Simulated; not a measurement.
The mean radii <r> (bohr) of the occupied orbitals of an atom or ion are listed with their occupations. Calculated with a radial shooting solver on a logarithmic mesh with Libxc functionals: scalar-relativistic Kohn-Sham, B86b exchange with PBE correlation, spin-unpolarised, spherical densities, finite nucleus; Fermi nuclear charge, rms radius of each element as measured or else 0.836 A^(1/3) + 0.57 fm.

orbital  occ.      <r>
1s          2  0.01433
2s          2  0.06021
2p          6  0.05562
3s          2   0.1553
3p          6   0.1588
3d         10   0.1442
4s          2   0.3378
4p          6   0.3625
4d         10   0.3773
4f         14   0.3787
5s          2   0.7143
5p          6   0.8044
5d         10   0.9598
6s          2    1.589
6p          6    1.922

Name the element and its charge.

Answer. Z = 89, actinium, charge +3: Ac3+ in [Rn]. The 1s radius gives Z: for a bare nucleus <r> = (2 gamma + 1)/(2Z) with gamma = sqrt(1 - (Z/c)^2), 0.01416 bohr for Z = 89, and screening makes it slightly larger (0.01433 here). The occupations add up to 86, and the charge is Z minus that.

Timing: the calculation behind this took 0.16 s (wall time) on one thread (processor not recorded).
